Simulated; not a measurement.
Geometry optimisation, RKS BHLYP/6-31G.

Input:

```yaml
crystal:
  periodic: [false, false, false]
  atoms:
    - { symbol: B, position_ang: [-0.8358, -0.5293, 0.8124] }
    - { symbol: "N", position_ang: [0.059, 0.3884, -0.4578] }
    - { symbol: C, position_ang: [-0.1423, -0.0564, -1.8108] }
    - { symbol: C, position_ang: [0.0802, 1.8175, -0.3002] }
    - { symbol: H, position_ang: [-1.5351, -1.3196, 0.3021] }
    - { symbol: H, position_ang: [-1.2758, 0.2251, 1.5949] }
    - { symbol: H, position_ang: [0.5768, -0.4409, 0.4608] }
    - { symbol: C, position_ang: [0.6676, -1.3669, 1.5066] }
    - { symbol: H, position_ang: [-0.0933, -1.1431, -1.8488] }
    - { symbol: H, position_ang: [-1.1165, 0.2587, -2.2114] }
    - { symbol: H, position_ang: [0.6406, 0.3509, -2.4646] }
    - { symbol: H, position_ang: [0.8485, 2.2599, -0.9471] }
    - { symbol: H, position_ang: [-0.8848, 2.2768, -0.5573] }
    - { symbol: H, position_ang: [0.3125, 2.0684, 0.733] }
    - { symbol: H, position_ang: [0.1317, -1.9096, 2.2811] }
    - { symbol: H, position_ang: [1.1535, -2.1168, 0.8865] }
    - { symbol: H, position_ang: [1.4133, -0.763, 2.0207] }
basis:
  gaussian: { orbitals: "6-31G" }
hamiltonian:
  xc: { name: BHLYP }
relax:
  f_tol: 0.15
  max_steps: 25
  restrain:
    - { distance: [0, 7], at: 1.6, k: 30.0 }
    - { distance: [6, 1], at: 1.02, k: 30.0 }
    - { distance: [0, 1], at: 2.85, k: 30.0 }
    - { distance: [6, 7], at: 2.37, k: 30.0 }
```

Launched with:

```bash
$ dft run input.yaml --threads 1 --pin off --max-ram 2048MiB --backend cpu --events-out ev --progress --plain --runs-dir out
```

**Question.** Where does it end, and by what steps?

**Answer.** The forces met the threshold. The restraints hold the end off the free minimum. Limits of this set-up: no polarisation functions. After 9 steps the energy has fallen by 1.433 eV (the restraints' own energy left out); B1 moved furthest, 0.83 Å. Parted: B1–N2. Joined: N2–H7.

| step | energy less start (eV) | largest force component (eV/Å) | accepted |
| --- | --- | --- | --- |
| 0 | 0.0000 | 2.462 | yes |
| 1 | -0.0151 | 4.590 | yes |
| 2 | -0.1831 | 3.983 | yes |
| 3 | -0.1344 | 2.386 | yes |
| 4 | -0.8617 | 2.246 | yes |
| 5 | -1.1030 | 1.794 | yes |
| 6 | -1.3550 | 1.360 | yes |
| 7 | -1.4037 | 0.570 | yes |
| 8 | -1.4246 | 0.650 | yes |
| 9 | -1.4330 | 0.597 | yes |

```xyz
17
Properties=species:S:1:pos:R:3
B -1.034 -1.029 1.440
N 0.149 0.506 -0.628
C -0.046 0.044 -1.989
C 0.188 1.943 -0.439
H -1.759 -1.688 0.766
H -1.498 -0.120 2.052
H 0.861 0.000 -0.118
C 0.462 -1.488 1.697
H -0.059 -1.040 -2.009
H -1.007 0.394 -2.357
H 0.726 0.394 -2.682
H 0.977 2.438 -1.015
H -0.763 2.375 -0.739
H 0.336 2.170 0.612
H 0.444 -2.170 2.555
H 0.896 -2.054 0.875
H 1.128 -0.674 1.980
```

Time of the run: 29 s on 1 thread of Intel(R) Xeon(R) 6975P-C (Granite Rapids), with other jobs on the host, peak memory 0.18 GiB.
